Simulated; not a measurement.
Reactions of CH5BO2Te (`C[Te]B(O)O`).

Computed with an electronic-structure code on PBE0-D4/def2-TZVP structures; ΔE is electronic, products minus reactants. CBS: MP2 limit from def2 TZ/QZ plus the TZ coupled-cluster correction, frozen cores. This one scheme is used for every species. DFT in def2-TZVPP. def2 core potentials past Kr. For Ge, I, Te outer-core shells are correlated without core-valence functions, which leaves a few kJ/mol of doubt a bond. Scalar relativity is left out up to krypton. Each species was taken in one conformer, which may not be the lowest.

```
                                                       reaction  HF/CBS(def2) (kJ/mol)  r2SCAN-D4 (kJ/mol)  PBE0-D4 (kJ/mol)  CCSD(T)/CBS(def2) (kJ/mol)
          `C[Te]B(O)O` + `CC(=N)CI` → `C[Te]C(C)=N` + `OB(O)CI`                     46                  33                39                          37
 `C[Te]B(O)O` + `C[CH](C)[GeH3]` → `C[Te][GeH3]` + `CC(C)B(O)O`                    -56                 -44               -47                         -39
`C[Te]B(O)O` + `C=CCOC(F)(F)F` → `C=CCOB(O)O` + `C[Te]C(F)(F)F`                    -44                 -46               -42                         -49
                `C[Te]B(O)O` + silanol → `C[Te][SiH2]O` + `OBO`                    -24                 -24               -27                         -24
        `C[Te]B(O)O` + `BO[SiH2]C` → `B[Te]C` + `C[SiH2]OB(O)O`                    -34                 -38               -36                         -35
          `C[Te]B(O)O` + `[SiH3]NP` → `OB(O)[Te][SiH3]` + `CNP`                     43                  32                23                          40
                  `C[Te]B(O)O` + `CCCl` → `OB(O)Cl` + `CC[Te]C`                    -68                 -66               -64                         -68
```

Largest T1 diagnostic: 0.015, for `B[Te]C`.

Wall times of runs on species here (6 to 15 atoms): PBE0-D4/def2-TZVPP single point (22 runs), 1 to 19 s each on 2 to 4 threads, plus one NVIDIA H100 GPU for 4 of the runs; PBE0-D4/def2-TZVP vibrational analysis (15 runs), 22 s to 12 min each on 2 to 4 threads. They ran on various AMD EPYC, Arm Neoverse and Intel Xeon processors (where recorded). Some hosts and some GPUs were shared, and the program was a development build.
